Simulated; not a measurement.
Ni IV, configuration [Ar] 3d6 4p1 (not the ground configuration). All-electron calculation, Dirac Kohn-Sham, PW91, spin-unpolarised, spherical densities, point nucleus; open shells are shared between the two j in proportion to 2j + 1. Program: a radial shooting solver on a logarithmic mesh with Libxc functionals.

Spin-orbit splittings of the eigenvalues, e(l+1/2) - e(l-1/2), with zeta = 2 splitting/(2l+1) and mean radii in bohr:

shell  occ.  splitting (eV)  zeta (eV)  <r> j=l-1/2  <r> j=l+1/2
2p        6           17.49      11.66       0.2131       0.2163
3p        6           2.318      1.545       0.7524       0.7614
3d        6          0.2952     0.1181       0.8470       0.8505
4p        1          0.2588     0.1725        2.329        2.349

Timing: the calculation behind this took 0.15 s of wall time on one thread (processor not recorded).
